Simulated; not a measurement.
Question: Valence configurations of Md (all share [Rn]). All-electron calculation, Dirac Kohn-Sham, BLYP, spin-unpolarised, spherical densities, finite nucleus; open shells are shared between the two j in proportion to 2j + 1; Fermi nuclear charge, rms radius 5.89 fm (estimated from 0.836 A^(1/3) + 0.57 fm). Program: a radial shooting solver on a logarithmic mesh with Libxc functionals. Order these by energy: 5f12.5 7s2 7p0.5; 5f13 6d2; 5f13 6d0.5 7s1.5; 5f13 7s1 7p1; 5f12 7s2 7p1; 5f12.5 6d0.5 7s2; 5f13 7s2; 5f12 6d1 7s2; 5f13.5 7s1.5.

Answer: From the lowest, in eV above it: 5f13 7s2 0.000; 5f13.5 7s1.5 0.006; 5f13 6d0.5 7s1.5 1.835; 5f12.5 6d0.5 7s2 2.819; 5f12.5 7s2 7p0.5 2.865; 5f13 7s1 7p1 3.423; 5f12 6d1 7s2 6.581; 5f12 7s2 7p1 7.340; 5f13 6d2 7.370. NIST lists [Rn] 5f13 7s2 as the ground configuration; this level of theory agrees among the configurations tried. The energies are those of spherical spin-averaged densities, not of single terms. No valid solution was reached for [Rn] 5f14 7s1.

Run times: 10 timed runs behind this (1 unconverged or failed) lasted 0.16 to 0.77 s of wall time each (median 0.17 s), on one thread (processor not recorded).
